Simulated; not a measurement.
Series SiH2X2: PBE0-D4/def2-SVP single points on relaxed structures, gas phase. Binding counts from free atoms in the multiplicity of their measured ground term, without zero-point energy. The structures are stationary points that may keep the symmetry of their start.

| species | atoms | state | geometry | HOMO (eV) | LUMO (eV) | gap (eV) | binding per atom (eV) | point group (within 0.1 Å) |
| --- | --- | --- | --- | --- | --- | --- | --- | --- |
| SiF2H2 (SiH2F2) | 5 | singlet | r2SCAN-D4/def2-TZVP | -9.79 | 0.96 | 10.75 | 3.66 | C2v |
| SiBr2H2 (SiH2Br2) | 5 | singlet | PBE-D4/def2-TZVP | -8.53 | -0.51 | 8.02 | 2.78 | C2v |
| SiCl2H2 (SiH2Cl2) | 5 | singlet | PBE-D4/def2-TZVP | -8.98 | 0.37 | 9.35 | 3.01 | C2v |
| Si(OH)2H2 (SiO2H4) | 7 | singlet | PBE-D4/def2-TZVP | -8.68 | 1.06 | 9.74 | 3.60 | – |
| Si(SH)2H2 (SiH4S2) | 7 | singlet | r2SCAN-D4/def2-TZVP | -7.38 | 0.45 | 7.83 | 2.97 | C2 |
| Si(CN)2H2 (C2H2N2Si) | 7 | singlet | r2SCAN-D4/def2-SVP | -10.18 | -1.53 | 8.65 | 4.56 | C2v |
| Si(CCH)2H2 (C4H4Si) | 9 | singlet | PBE0-D4/def2-SVP | -8.13 | -0.34 | 7.80 | 4.46 | C2v |
| Si(NH2)2H2 (SiN2H6) | 9 | singlet | PBE-D4/def2-TZVP | -6.97 | 1.77 | 8.73 | 3.37 | C2 |
| Si(SiH3)2H2 (Si3H8) | 11 | singlet | PBE0-D4/def2-SVP | -8.08 | -0.05 | 8.03 | 2.89 | C2v |
| SiMe2H2 (C2H8Si) | 11 | singlet | PBE-D4/def2-TZVP | -8.80 | 1.60 | 10.40 | 3.67 | C2v |
| Si(GeH3)2H2 (SiGe2H8) | 11 | singlet | PBE0-D4/def2-SVP | -7.97 | 0.04 | 8.01 | 2.71 | – |
| Si(OMe)2H2 (C2H8O2Si) | 13 | singlet | PBE0-D4/def2-SVP | -8.06 | 1.49 | 9.54 | 3.87 | C2 |
| Si(OAc)2H2 (C4H8O4Si) | 17 | singlet | r2SCAN-D4/def2-SVP | -8.24 | -0.14 | 8.10 | 4.49 | C2v |

The gap (eV) runs from 7.80 (Si(CCH)2H2) to 10.75 (SiF2H2).

Timing: 40 of the runs behind this (inputs of 5 to 17 atoms) took 0.4 s to 4.7 min of wall time each (median 2.3 s), on 2 to 4 threads of various AMD EPYC, Arm Neoverse and Intel Xeon processors. Of these: PBE0-D4/def2-SVP single point (14 runs, 5 to 17 atoms), 0.4 to 9.5 s each on 2 to 4 threads; r2SCAN-D4/def2-SVP relaxation (2 runs, 7 to 17 atoms), 6.5 to 34 s each on 4 threads. The times give a sense of scale, and aren't a controlled comparison. The hosts were shared, so the times are rough. The program was a development build.
